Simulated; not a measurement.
P2+, configuration [He] 2s2 2p5.75 3s2 3p1 3d0.25 (fractional occupations, a model configuration).

Calculated with a radial shooting solver on a logarithmic mesh with Libxc functionals: scalar-relativistic Kohn-Sham, r2SCAN, spin-unpolarised, spherical densities, finite nucleus; meta-GGA in the generalised Kohn-Sham scheme; Fermi nuclear charge, rms radius 3.1889 fm.

Energy parts (eV):
total: -9242.265
kinetic: 9272.897
electron-nucleus: -21694.672
Hartree: 3783.902
exchange-correlation: -604.391

Orbitals (lengths in bohr, moments of r in powers of bohr):
| orbital | occ. | eigenvalue (eV) | <r> |
|---|---|---|---|
| 1s | 2 | -2130.190 | 0.1036 |
| 2s | 2 | -208.1057 | 0.5136 |
| 2p | 5.75 | -156.9912 | 0.4785 |
| 3s | 2 | -35.8284 | 1.722 |
| 3p | 1 | -25.4176 | 1.923 |
| 3d | 0.25 | -11.8414 | 2.575 |
| 4s | 0 | -10.2760 | 4.399 |
| 4p | 0 | -7.9815 | 5.131 |

The highest occupied level is 3d at -11.841 eV. The electron density at the nucleus is 2397 e/bohr^3 (large components only). Summed over all electrons, <r^2> = 15.36 bohr^2, which gives a Langevin (diamagnetic) susceptibility term of -12.2 x 10^-6 cm^3/mol. The density falls to 0.001 e/bohr^3 at r = 3.54 bohr.

Time and hardware: the calculation behind this took 0.11 s of wall time on one thread (processor not recorded).
